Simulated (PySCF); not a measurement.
## A survey of ¹⁷O NMR shifts

No solvent, relativity neglected, single conformer, one averaged value for each set of equivalent atoms. Geometry: GFN2-xTB; GIAO PBE0/pcSseg-1 shieldings; PySCF 2.14.

Shieldings were converted by a linear fit to measured shifts: ¹⁷O (scatter 10.7 ppm rms, 12.2 ppm with the 3 outliers that the fit left out vs liquid water, solution or neat liquid). Occasional misses reach two or three times the rms, and more in compound classes unlike the fitted ones.

(1) Give the ¹⁷O shifts of `O=C(O)/C(=C\F)C1CCCC1`, `CC(=O)[C@@H]1C[Si@H](C)O[C@@H]1C`, `C=C(C)c1ccon1`.

(2) Order these by ¹⁷O shift, lowest first.
A. C=C(C)c1ccon1
B. CCN=C=O
C. CO[SiH2]C([SiH2]C)=C(F)F

## Answers

(1) 
```tsv
compound	environment	δ (ppm)
[O:1]=[C:2]([OH:3])/[C:4](=[CH:5]\[F:6])[CH:7]1[CH2:8][CH2:9][CH2:10][CH2:11]1	O1: carbonyl oxygen	354.7
[O:1]=[C:2]([OH:3])/[C:4](=[CH:5]\[F:6])[CH:7]1[CH2:8][CH2:9][CH2:10][CH2:11]1	O3: acid hydroxyl oxygen	157.8
[CH3:1][C:2](=[O:3])[C@@H:4]1[CH2:5][Si@H:6]([CH3:7])[O:8][C@@H:9]1[CH3:10]	O3: ketone oxygen	561.7
[CH3:1][C:2](=[O:3])[C@@H:4]1[CH2:5][Si@H:6]([CH3:7])[O:8][C@@H:9]1[CH3:10]	O8: oxygen bonded to C, Si, in a 5-membered ring	18.1
C=C(C)c1ccon1	aromatic ring oxygen	322.4
```

(2) C (-40.3 ppm, oxygen bonded to C, Si), B (83.6 ppm, carbonyl oxygen), A (322.4 ppm, aromatic ring oxygen).

In solution the two oxygens of a carboxylic acid give one averaged line by proton exchange, and hydrogen bonding shields acid and N–H amide carbonyl oxygens by tens of ppm; neither is in these numbers.

Run times: 6 timed runs behind this (PBE0/pcSseg-1 NMR shielding; inputs of 10 to 24 atoms) took 14 s to 1.7 min of wall time each (median 61 s), on one thread of various Arm Neoverse and Intel Xeon processors (where recorded). Some hosts were shared, so the times are rough.
